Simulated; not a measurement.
These are the eigenvalues of the occupied orbitals of an atom or ion with whole-number occupations (hartree). Calculated with a radial shooting solver on a logarithmic mesh with Libxc functionals: scalar-relativistic Kohn-Sham, r2SCAN, spin-unpolarised, spherical densities, finite nucleus; meta-GGA in the generalised Kohn-Sham scheme; Fermi nuclear charge, rms radius of each element as measured or else 0.836 A^(1/3) + 0.57 fm.

| orbital | eigenvalue |
|---|---|
| 1s | -4386.467 |
| 2s | -831.0589 |
| 2p | -689.4545 |
| 3s | -216.7511 |
| 3p | -177.4019 |
| 3d | -143.6547 |
| 4s | -61.42858 |
| 4p | -48.52293 |
| 4d | -35.63679 |
| 4f | -22.08426 |
| 5s | -19.33969 |
| 5p | -15.27399 |
| 5d | -10.92520 |
| 6s | -8.07150 |
| 7f | -2.47836 |

Which element is it, and in what charge state? The configuration may be excited.

Answer. Z = 93, neptunium, charge +12: Np12+ in [Hg] 7f1. The list shows which subshells hold electrons but not how many an open one holds; the 1s level, -4386.5 hartree, gives Z - s = 93.7 by -(Z - s)^2/2, which with screening and relativity narrows Z to a few neighbours, and the depths of the outer levels then fix element, charge and occupations together.

Run time: the calculation behind this took 0.13 s on one thread (processor not recorded).
